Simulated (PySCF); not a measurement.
Cr(Bz)(CO)3 (C9H6CrO3), SMILES [O+]#[C-]->[Cr](<-[C-]#[O+])<-[C-]#[O+].c1ccccc1 (of its parts, which are bonded in the computed structure), neutral, multiplicity 1.

Geometry optimised at B3LYP-D3(BJ)/def2-SVP. The spin state was assumed, not searched. The isomer is the one that the SMILES or the coordinates give; other isomers of the formula were not compared.

Two levels are set side by side: PBE/def2-SVP (PySCF) and ωB97X/def2-SVP (PySCF). Same geometry, gas phase. Differences are taken from unrounded values.

| quantity | PBE |
|---|---|
| orbital gap (eV) | 3.14 |
| highest occupied level (eV) | -4.96 |
| lowest empty level (eV) | -1.83 |
| dipole moment (D) | 4.79 |
| mean polarisability (bohr³) | 125.3 |

Question: These are the PBE values. What does ωB97X give? (An estimate is asked for; the answer gives what the named calculation found.)

Answer: 
```csv
quantity,ωB97X,PBE minus ωB97X
orbital gap (eV),9.10,-5.96
highest occupied level (eV),-7.95,2.99
lowest empty level (eV),1.14,-2.97
dipole moment (D),4.93,-0.14
mean polarisability (bohr³),121.1,4.2
```

Without exact exchange PBE keeps part of each electron's self-repulsion, which lifts occupied levels and narrows the gap. Loosely held outer electrons make PBE densities more polarisable. Differences between two approximate levels are no errors against the true value.

Rough cost on one machine, each run with all the roots and properties that it gave: ωB97X against PBE within a factor of 2.
